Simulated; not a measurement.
Program: an electronic-structure code. Geometries: PBE0-D4/def2-TZVP. ΔE: electronic, gas phase. CBS: MP2 limit from def2 TZ/QZ plus the TZ coupled-cluster correction, frozen cores. This one scheme is used for every species. Functionals use def2-TZVPP. B3LYP here is the variant with VWN-RPA as its local correlation; programs differ in this. Each species was taken in one conformer, which may not be the lowest.

`[CH3][AlH][CH]=N` + `NCS` → `N=CNCS` + `[CH3][AlH2]`  (substitution at a C–Al bond)

```
             level  ΔE (kJ/mol)
           PBE0-D4        -51.9
          B3LYP-D4        -48.2
     HF/def2-TZVPP        -38.0
SCS-MP2/def2-TZVPP        -40.0
CCSD(T)/def2-TZVPP        -37.9
SCS-MP2/def2-QZVPP        -38.8
      HF/CBS(def2)        -37.5
    CCSD/CBS(def2)        -34.0
```

**Question.** What does CCSD(T)/CBS give? (Best estimate.)

**Answer.** The calculation gave: -36.4 kJ/mol. The listed levels differ from it by -15.5, -11.8, -1.6, -3.6, -1.5, -2.4, -1.1, 2.4 kJ/mol.

Largest T1 diagnostic among the species: 0.013.

The D4 term adds −5.7 kJ/mol with B3LYP and −3.0 kJ/mol with PBE0; it sums over pairs of atoms, weighted by their polarisabilities, and B3LYP, whose exchange is more repulsive, gets the larger term.

CCSD(T)/CBS has its own doubt, a few kJ/mol and more with outer-core shells, so smaller differences from it don't rank the levels.

Wall times of runs on species here (7 to 11 atoms): PBE0-D4/def2-TZVPP single point (4 runs), 1.2 to 2.6 s each on 2 to 4 threads; MP2/def2-QZVPP single point (3 runs), 11 to 20 s each on 2 to 4 threads; CCSD(T)/def2-TZVPP single point (4 runs), 6 s to 1.8 min each on 2 to 4 threads; CCSD(T)/def2-QZVPP single point, 6.2 min on 2 threads. The processor was Arm Neoverse V2 (where recorded). Some hosts were shared, and the program was a development build.
